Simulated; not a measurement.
Consider the redistribution: `[SiH3][O][Zn][Cl]` + `[Br][InH2]` → `[Cl][Zn][Br]` + `[SiH3][O][InH2]`.

Computed with an electronic-structure code on PBE0-D4/def2-TZVP structures; ΔE is electronic, products minus reactants. CCSD(T)/CBS adds triple-zeta CCSD(T) − MP2 to the extrapolated MP2 energy (def2 sets, frozen cores). Functionals use def2-TZVPP. def2 core potentials past Kr. For Br, In outer-core shells are correlated without core-valence functions, which leaves a few kJ/mol of doubt a bond. Scalar relativity is left out up to krypton. Each species was taken in one conformer, which may not be the lowest.

Q: Is it downhill or uphill in electronic energy at CCSD(T)/CBS, and by how much? (Estimate.)

A: the program gave: Downhill: ΔE = -5.4 kJ/mol.

Q: What do these levels give: PBE-D4, PBE0-D4, r2SCANh-D4, ωB97X-V, PBE, PBE0, r2SCANh, r2SCAN0, LC-ωPBE, MP2/def2-SVP, CCSD(T)/def2-SVP, CCSD(T)/def2-TZVPP? (An estimate is asked.)

A: the program gave: PBE-D4 -1.6, PBE0-D4 -1.0, r2SCANh-D4 -0.5, ωB97X-V -1.0, PBE -0.6, PBE0 -0.1, r2SCANh -0.3, r2SCAN0 -0.2, LC-ωPBE 0.5, MP2/def2-SVP 3.4, CCSD(T)/def2-SVP 3.4, CCSD(T)/def2-TZVPP 1.2 kJ/mol.

Q: What do rigid-rotor, harmonic-oscillator terms from PBE0-D4/def2-TZVP frequencies (298.15 K, 1 bar) make of the CCSD(T)/CBS value? (Best estimate.)

A: Computed: ΔZPE = +0.2 kJ/mol, ΔH = -4.6 kJ/mol, ΔS = -11 J/(mol·K), ΔG = -1.2 kJ/mol. Modes under 50 cm⁻¹ make the entropy rough.

Largest T1 diagnostic among the species: 0.015.

At CCSD(T), def2-SVP lies +8.8 kJ/mol from the extrapolated value and def2-TZVPP +6.6 kJ/mol. Leaving LDA and LC-ωPBE aside and taking each functional with its dispersion term where it has one, the values, not all of them listed here, spread over 3.7 kJ/mol, from revPBE-D4 to PBE-QIDH.

Wall times of runs on species here (3 to 8 atoms): revPBE-D4/def2-TZVPP single point (4 runs), 0.8 to 2.7 s each; LC-wPBE/def2-TZVPP single point (4 runs), 1.2 to 3.6 s each; CCSD(T)/def2-SVP single point (2 runs), 1.3 to 3.5 s each; r2SCANh-D4/def2-TZVPP single point (4 runs), 1.9 to 6.5 s each; PBE0-D4/def2-TZVP relaxation (4 runs), 7 to 81 s each; CCSD(T)/def2-TZVPP single point (2 runs), 5 s to 2.1 min each. They ran on 2 to 4 threads of various Arm Neoverse and Intel Xeon processors (where recorded). Some hosts were shared with other jobs. The program was a development build.
